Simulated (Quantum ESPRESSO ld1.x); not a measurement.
All-electron atom: Gd44+ in [Ar] 3d2. Calculated with ld1.x of Quantum ESPRESSO 7.5: scalar-relativistic Kohn-Sham, LDA (Slater exchange, Perdew-Wang correlation), spin-polarised, spherical densities, point nucleus; open shells are filled with parallel spins first.

Unscreened Slater integrals over Kohn-Sham orbitals (cm^-1). They are taken over the spin-up orbitals.

F0(3d,3d): 999040
F2(3d,3d): 516660
F4(3d,3d): 334280
F0(3d,3p): 923880
F2(3d,3p): 443580
G1(3d,3p): 469510
G3(3d,3p): 315450
F0(3d,3s): 911540
G2(3d,3s): 357110
F0(3d,2p): 1264200
F2(3d,2p): 384500
G1(3d,2p): 361020
G3(3d,2p): 208210
F0(3p,3p): 880360
F2(3p,3p): 441430
F0(3p,3s): 868900
G1(3p,3s): 563520
F0(3p,2p): 1166900
F2(3p,2p): 295810
G0(3p,2p): 117990
G2(3p,2p): 130090
F0(3s,3s): 860050
F0(3s,2p): 1127300
G1(3s,2p): 115690
F0(2p,2p): 2447600
F2(2p,2p): 1160000

Derived for the open shells (J is the average intra-shell exchange parameter used in DFT+U). 3d: Racah B = F2/49 - 5 F4/441 = 6754 cm^-1, C = 35 F4/441 = 26530 cm^-1, C/B = 3.93, F4/F2 = 0.647, J = (F2 + F4)/14 = 60780 cm^-1.

Time and hardware: the run behind this took 1.3 s on one thread (processor not recorded).
